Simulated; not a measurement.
U2+, configuration [Xe] 4f14 5d10 5f4.5 6s1.5 6p6 (fractional occupations, a model configuration).

All-electron calculation, scalar-relativistic Kohn-Sham, r2SCAN, spin-polarised, spherical densities, finite nucleus; open shells are filled with parallel spins first (spin-orbit coupling, left out, can overturn this in heavy ions); meta-GGA in the generalised Kohn-Sham scheme; Fermi nuclear charge, rms radius 5.8571 fm. Program: a radial shooting solver on a logarithmic mesh with Libxc functionals.

Energy parts (eV):
| part | energy |
|---|---|
| total | -760921.91 |
| kinetic | 893671.29 |
| electron-nucleus | -1924265.89 |
| Hartree | 282520.81 |
| exchange-correlation | -12848.13 |

Orbitals (lengths in bohr, moments of r in powers of bohr; r(max) is where P^2 peaks):
orbital	occ.	eigenvalue (eV)	<r^2>	<1/r>	r(max)
1s up	1	-116059.6	0.0002620	122.6	0.008129
1s down	1	-116059.6	0.0002620	122.6	0.008129
2s up	1	-21744.64	0.003912	28.91	0.04830
2s down	1	-21744.64	0.003912	28.91	0.04830
2p up	3	-18076.22	0.003497	24.15	0.04126
2p down	3	-18076.21	0.003497	24.15	0.04126
3s up	1	-5511.154	0.02502	10.67	0.1366
3s down	1	-5510.627	0.02502	10.67	0.1366
3p up	3	-4488.915	0.02684	9.328	0.1394
3p down	3	-4488.369	0.02683	9.329	0.1394
3d up	5	-3597.055	0.02238	8.645	0.1141
3d down	5	-3596.641	0.02238	8.646	0.1141
4s up	1	-1418.931	0.1156	4.649	0.3044
4s down	1	-1418.627	0.1156	4.648	0.3045
4p up	3	-1083.715	0.1347	4.098	0.3251
4p down	3	-1083.489	0.1347	4.097	0.3251
4d up	5	-743.7205	0.1473	3.699	0.3283
4d down	5	-743.4554	0.1473	3.698	0.3284
4f up	7	-383.9883	0.1474	3.351	0.2861
4f down	7	-383.5020	0.1473	3.351	0.2862
5s up	1	-323.0029	0.5023	2.080	0.6351
5s down	1	-321.4096	0.4994	2.087	0.6341
5p up	3	-220.2213	0.6388	1.796	0.7050
5p down	3	-217.9430	0.6334	1.805	0.7033
5d up	5	-110.6130	0.8990	1.486	0.7981
5d down	5	-107.4966	0.8889	1.497	0.7951
5f up	4.5	-14.1915	2.842	0.8913	1.080
5f down	0	-10.6610	3.180	0.8704	1.074
6s up	1	-60.4197	2.471	0.8846	1.362
6s down	0.5	-56.7320	2.559	0.8687	1.370
6p up	3	-35.7560	3.718	0.7075	1.626
6p down	3	-33.0969	3.901	0.6869	1.646
6d up	0	-13.1757	8.838	0.4567	2.301
6d down	0	-11.3087	9.443	0.4452	2.320
7s up	0	-13.7709	14.33	0.3522	3.264
7s down	0	-12.0527	15.56	0.3469	3.313

The highest occupied level is 5f up at -14.191 eV. The density falls to 0.001 e/bohr^3 at r = 3.83 bohr. Spin moment in Bohr magnetons: 5. Summed over all electrons, <r^2> = 58.19 bohr^2, which gives a Langevin (diamagnetic) susceptibility term of -46.1 x 10^-6 cm^3/mol. The spin density at the nucleus is 663.5 e/bohr^3 (1s 2.7, 2s 0.8, 3s -11.6, 4s 16.1, 5s -55.0, 6s 710.4). The electron density at the nucleus is 6.762e+06 e/bohr^3 (large components only).

Cost: the run behind this needed 0.31 s of wall time on one thread (processor not recorded).
